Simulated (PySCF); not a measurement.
Intended: CH4BClFN (SMILES CNB(F)Cl), singlet, at a GFN2-xTB geometry, HF/6-31G, IEF-PCM(water) (PySCF).

Here is a job for PySCF.
```python
from pyscf import gto, scf, solvent

mol = gto.Mole()
mol.atom = '''
    B     0.199998    0.011014    0.145240
    Cl   -0.556239   -0.017867    1.705818
    F     1.530056    0.078062    0.086197
    N    -0.547492   -0.033900   -1.017080
    C    -0.036655   -0.016231   -2.375314
    H    -1.553736   -0.084600   -0.968243
    H    -0.423295    0.850450   -2.914206
    H    -0.333369   -0.923999   -2.903469
    H     1.048344    0.038948   -2.343517
'''
mol.basis = '6-31g'
mol.charge = 0
mol.spin = 0
mol.verbose = 4
mol.build()

mf = scf.RHF(mol)
mf = mf.PCM()
mf.with_solvent.method = 'IEFPCM-SMD'
mf.with_solvent.eps = 78.3553
mf.kernel()
```

Output, abridged:

```
[INPUT]  8 H     -0.333369000000  -0.923999000000  -2.903469000000 AA   -0.629976108420  -1.746105049372  -5.486761221165 Bohr   0.0
[INPUT]  9 H      1.048344000000   0.038948000000  -2.343517000000 AA    1.981083044331   0.073601053100  -4.428605298262 Bohr   0.0

nuclear repulsion = 209.314861595295
number of shells = 35
number of NR pGTOs = 150
number of NR cGTOs = 57
basis = 6-31g
ecp = {}

******** <class 'pyscf.solvent._attach_solvent.PCMRHF'> ********
method = PCMRHF
initial guess = minao
damping factor = 0
level_shift factor = 0
DIIS = <class 'pyscf.scf.diis.CDIIS'>
diis_start_cycle = 1
diis_space = 8
diis_damp = 0
SCF conv_tol = 1e-09
SCF conv_tol_grad = None
SCF max_cycles = 50
direct_scf = True
direct_scf_tol = 1e-13
******** <class 'pyscf.solvent.pcm.PCM'> (In testing) ********

WARN: PCM is an experimental feature. It is still in testing.
Features and APIs may be changed in the future.

lebedev_order = 29 (302 grids per sphere)
eps = 78.3553
frozen = False
Set gradient conv threshold to 3.16228e-05
Initial guess from minao.
Traceback (most recent call last):
  File "input.py", line 25, in <module>
  File "<string>", line 2, in kernel
  File "site-packages/pyscf/scf/hf.py", line 2099, in scf
  File "site-packages/pyscf/scf/hf.py", line 132, in kernel
  File "site-packages/pyscf/solvent/_attach_solvent.py", line 88, in get_veff
  File "site-packages/pyscf/solvent/ddcosmo.py", line 764, in kernel
  File "site-packages/pyscf/solvent/pcm.py", line 470, in _get_vind
  File "site-packages/pyscf/solvent/pcm.py", line 445, in build
RuntimeError: Unknown implicit solvent model: IEFPCM-SMD
```

Find the mistake and give the fix.

The model's name is misspelt. The program stops before any SCF cycle: `RuntimeError: Unknown implicit solvent model: IEFPCM-SMD`. Mend: 'IEF-PCM'.
```diff
 mf = mf.PCM()
-mf.with_solvent.method = 'IEFPCM-SMD'
+mf.with_solvent.method = 'IEF-PCM'
 mf.with_solvent.eps = 78.3553
```
The mended run converges to -678.30973 Eh.
